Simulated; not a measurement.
Reactions of `F[SiH2]N[SiH3]`.

Isolated molecules relaxed with PBE0-D4/def2-TZVP; ΔE leaves out vibrations. CCSD(T)/CBS adds triple-zeta CCSD(T) − MP2 to the extrapolated MP2 energy (def2 sets, frozen cores). This one scheme is used for every species. Functionals use def2-TZVPP. B3LYP here is the variant with VWN-RPA as its local correlation; programs differ in this. def2 core potentials past Kr. For Hf, Se, Sn outer-core shells are correlated without core-valence functions, which leaves a few kJ/mol of doubt a bond. Scalar relativity is left out up to krypton. One conformer a species, not always the lowest.

```tsv
reaction	PBE0-D4 (kJ/mol)	B3LYP-D4 (kJ/mol)
`F[SiH2]N[SiH3]` + `C=[Se]` → `[SiH3]C=[Se]` + `N[SiH2]F`	44	49
`F[SiH2]N[SiH3]` + `C[O][Hf]([NH2])([OH])[OH]` → `C[O][Hf]([NH2])([OH])[O][SiH3]` + `N[SiH2]F`	-63	-67
`F[SiH2]N[SiH3]` + `C=S` → `[SiH3]C=S` + `N[SiH2]F`	49	53
`F[SiH2]N[SiH3]` + `C[SiH2]O` → `C[SiH2]O[SiH2]F` + `N[SiH3]`	-48	-54
`F[SiH2]N[SiH3]` + `[CH3][AlH][SnH2][OH]` → `[CH3][AlH][SiH2]F` + `[OH][SnH2][NH][SiH3]`	116	119
`F[SiH2]N[SiH3]` + `C=C[Si](O)(O)O` → `C=C[Si](O)(O)O[SiH3]` + `N[SiH2]F`	-48	-55
```

Q: Give the CCSD(T)/CBS values in the same order. (An estimate is asked.)

A: The calculation gave: 50, -66, 55, -52, 116, -51 kJ/mol.

Largest T1 diagnostic: 0.016, for `C=S`.

Wall times of runs on species here: PBE0-D4/def2-TZVP vibrational analysis (13 runs), 11 s to 4.7 min each. They ran on 2 to 4 threads of various AMD EPYC, Arm Neoverse and Intel Xeon processors (where recorded), plus one NVIDIA H100 GPU for 3 of the runs. Some shared hosts and GPUs; development build.
